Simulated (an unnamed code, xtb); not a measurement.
C3H6F2O3Si: 3 structures ranked

3 gas-phase structures of C3H6F2O3Si, from a drawn sample of its isomers (lower ones may exist). Each was relaxed with GFN2-xTB; where two conformers were screened, the lower at r2SCAN-D4/def2-SVP//GFN2-xTB is listed:

A. `FC(F)O[C@@H]1CO[SiH2]O1`, a singlet
B. `O[SiH2]O/C=C\OC(F)F`, a singlet
C. `C=C(O[SiH2]O)OC(F)F`, a singlet

Q: Make a reasoned guess at their ranking by r2SCAN-D4/def2-SVP//GFN2-xTB single-point energy.

A: Calculated order at r2SCAN-D4/def2-SVP//GFN2-xTB: A (0.000), C (0.174), B (0.457) eV.

Energies above the lowest of each column, in eV; the last columns are at r2SCAN-D4/def2-SVP geometries:

```tsv
structure	GFN2-xTB	HF/STO-3G	r2SCAN-D4/def2-SVP//GFN2-xTB	r2SCAN-D4/def2-SVP	CCSD(T)/def2-SVP + ΔMP2/def2-TZVPP
A	0.000	0.000	0.000	0.000	0.000
C	0.581	2.009	0.174	0.136	0.163
B	0.882	2.235	0.457	0.443	0.426
```

Every level run on A puts it lowest or level with the lowest. Flexible structures stand in one conformer each, not always the lowest. ΔMP2 is the change of the MP2 energy from the smaller to the larger basis.

Programs: unnamed code, xtb 6.7.1.

Wall time of the runs with 15 atoms in the input: unnamed code (15 runs), 0.3 s to 2.7 min each. They ran on 4 threads of Arm Neoverse V1. The times give a sense of scale. The hosts were shared, and the unnamed code was a development build.
